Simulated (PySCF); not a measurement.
## Dipole moment and polarisability of `[SiH3][CH2][GeH2][N]([SiH3])[SiH2]P`

Species: CH14GeNPSi3.
Numbering: `[SiH3:1][CH2:2][GeH2:3][N:4]([SiH3:5])[SiH2:6][PH2:7]` (hydrogens: H8, H9, H10 on Si1; H11, H12 on C2; H13, H14 on Ge3; H15, H16, H17 on Si5; H18, H19 on Si6; H20, H21 on P7)

Geometry (PBE0-D3(BJ)/def2-SVP, Å), atoms numbered from 1 in this order:
```
atom  x, y, z in Å
Si1    2.3805    0.6807   -0.1453
C2     2.3517   -1.1325    0.3715
Ge3    0.6517   -1.9883   -0.0642
N4    -0.7291   -0.7755    0.2602
Si5   -1.1420   -0.4048    1.9210
Si6   -1.5996    0.0034   -1.0419
P7    -1.3410    2.2569   -0.9199
H8     1.8291    0.8218   -1.5286
H9     1.5621    1.5056    0.7904
H10    3.7827    1.2026   -0.1411
H11    2.5387   -1.2170    1.4544
H12    3.1580   -1.6815   -0.1429
H13    0.4033   -3.2371    0.8053
H14    0.5878   -2.3334   -1.5627
H15   -0.4545   -1.3951    2.8054
H16   -2.6218   -0.4886    2.1265
H17   -0.7049    0.9689    2.3229
H18   -1.0342   -0.4446   -2.3495
H19   -3.0523   -0.3601   -0.9915
H20   -2.2181    2.3818    0.2035
H21   -2.3930    2.4858   -1.8630
```

Level: CAM-B3LYP/def2-SVPD (PySCF), static field, nuclei fixed, core orbitals frozen in the response. The polarisability tensor in these axes (au):

```
x   158.07  -3.43   1.24
y    -3.43 163.35  -6.44
z     1.24  -6.44 141.88
```

Problem. What are the eigenvalues, a third of the trace, and Δα (Δα² = ½Σ(αi − αj)² over the three pairs)?

Solution. Principal values 140.09, 156.54 and 166.68 au; mean 154.44 au = 22.89 Å³ = 25.46 × 10⁻⁴⁰ C²·m²/J; Δα = 23.24 au (15 % of the mean).

Problem. What is the dipole moment, and where does it point?

Solution. (0.54, -1.30, 0.21) D, 1.43 D in size, pointing from the negative to the positive side. Measured along this direction, the outermost atoms are H21 at the negative end and H13 at the positive end.

Problem. Sum over states: ᾱ = Σ f/ω², ω in Eh. What share falls to these 10 lowest TDDFT singlets (eV, f)? 5.89, 0.0013; 6.32, 0.0368; 6.59, 0.0720; 6.61, 0.0442; 6.84, 0.0099; 7.01, 0.0035; 7.05, 0.0753; 7.23, 0.0787; 7.26, 0.0156; 7.50, 0.0140.

Solution. They add up to 5.54 au, 3.6 % of the 154.44 au; the largest single term is 1.23 au, from the state at 6.59 eV. Terms in order: 0.03, 0.68, 1.23, 0.75, 0.16, 0.05, 1.12, 1.11, 0.22, 0.18 au. Higher excitations give the rest. The strengths listed sum to 0.351.

Problem. What are the principal values of the traceless quadrupole moment, Θ = ½Σq(3rr − r²1), about the centre of nuclear charge?

Solution. -7.67, 1.67, 6.00 D·Å. The values depend on the origin, since the dipole doesn't vanish. The electronic extent ⟨r²⟩ about the same centre is 2502 bohr², a root-mean-square distance of 2.46 Å for the 116 electrons.

Problem. Orientational against electronic polarisability at 500 K (dilute gas, rigid molecules)?

Solution. In Gaussian units μ²/3kT = 9.84 Å³ against 22.89 Å³, a ratio of 0.43; the Debye molar polarisation (4π/3)N_A(α + μ²/3kT) is 82.6 cm³/mol, leaving out the vibrational part.

Isolated species at its PBE0-D3(BJ)/def2-SVP geometry (one conformer only). The calculation is non-relativistic, for germanium too.

The TDDFT CAM-B3LYP/def2-SVPD run behind this (21 atoms in its input) took 7 min of wall time on one thread (processor not recorded).
